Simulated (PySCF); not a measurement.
Someone meant to run PBE/6-31G*, TDA (PySCF) on C₂H₆Si (SMILES C=C[SiH3]), singlet, geometry from GFN2-xTB.

Input for PySCF:
```python
from pyscf import gto, scf, dft, tdscf

mol = gto.Mole()
mol.atom = '''
    Si    1.011826   -0.375663   -0.193238
    C    -0.610467    0.576653   -0.190940
    C    -1.650733    0.308695    0.582267
    H     1.250669   -0.902930   -1.540158
    H     0.941651   -1.474650    0.770086
    H     2.099995    0.538496    0.166794
    H    -0.689713    1.410009   -0.880671
    H    -2.565708    0.882276    0.552462
    H    -1.635261   -0.506011    1.288860
'''
mol.basis = 'sto-3g'
mol.charge = 0
mol.spin = 0
mol.verbose = 3
mol.build()

mf = dft.RKS(mol)
mf.xc = 'pbe'
mf.kernel()
td = mf.TDA()
td.nstates = 5
td.kernel()
td.analyze()
```

Output, abridged:

```
converged SCF energy = -364.693962647818
Excitation energies (eV)
[ 8.43963259  9.10904809  9.33531853 10.77053963 11.54696646]

** Singlet excitation energies and oscillator strengths **
Excited State   1:      8.43963 eV    146.91 nm  f=0.0062
Excited State   2:      9.10905 eV    136.11 nm  f=0.0108
Excited State   3:      9.33532 eV    132.81 nm  f=0.1629
Excited State   4:     10.77054 eV    115.11 nm  f=0.0012
Excited State   5:     11.54697 eV    107.37 nm  f=0.6316
```

Task: Find the mistake and give the fix.

Result: A minimal basis was used for excited states. The run ends without an error and gives excitation energies of 8.44, 9.11, 9.34, 10.77, 11.55 eV, where the correct input gives 6.78, 7.15, 7.44, 7.52, 7.90 eV. Mend: 6-31G*.
```diff
 '''
-mol.basis = 'sto-3g'
+mol.basis = '6-31g*'
 mol.charge = 0
```
